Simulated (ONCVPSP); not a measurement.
**Ac: excitation energies, all-electron against ONCV**

actinium (Ac), optimised norm-conserving Vanderbilt (ONCV), made with ONCVPSP 4.0.1 (PBE, scalar-relativistic). Core [Rn], reference 6d1 7s2. Waves: 7s: rc 3.30 bohr, ncon 4, nbas 8, qcut 1.6 1/bohr, 2 projectors, debl 1.1 Ha; p scattering state at 0.38 Ha: rc 3.70 bohr, ncon 3, nbas 7, qcut 2.4 1/bohr, 2 projectors, debl 3.8 Ha; 6d: rc 4.00 bohr, ncon 4, nbas 9, qcut 3.5 1/bohr, 3 projectors, debl 3.1 Ha; f scattering state at 0.15 Ha: rc 3.70 bohr, ncon 4, nbas 8, qcut 3.4 1/bohr, 1 projector. Local part: polynomial inside 3.15 bohr (lpopt 5, dvloc0 2 Ha). Core correction: polynomial model core, fcfact 0.3.

In the p channel the program set the typed energies aside and used 0.050, 3.850 Ha. In the f channel the program set the typed energies aside and used 0.001 Ha.

Energies are relative to the spin-unpolarised reference configuration 6d1 7s2; without spin polarisation the order of configurations can differ from experiment.

| valence configuration | charge | ΔE all-electron (eV) | error AE − PS (meV) |
| --- | --- | --- | --- |
| 6d1 7s1 | +1 | 6.260 | -27 |
| 6d1 7s0 | +2 | 17.509 | -157 |
| 6d1 7s1.5 | +0.5 | 2.538 | -5.5 |
| 6d2 7s1 | 0 | 1.745 | -30 |

Levels in the configuration 6d1 7s1:

| level | all-electron (eV) | pseudo (eV) |
| --- | --- | --- |
| 6d | -7.448 | -7.518 |
| 7s | -8.672 | -8.736 |

Note: no bound ghost flagged; GHOST(+) flagged for s at 37.8 eV, p at 107.1 eV, d at 165.9 eV.

Time and hardware: the ONCVPSP run behind this took 9.6 s on one thread (processor not recorded).
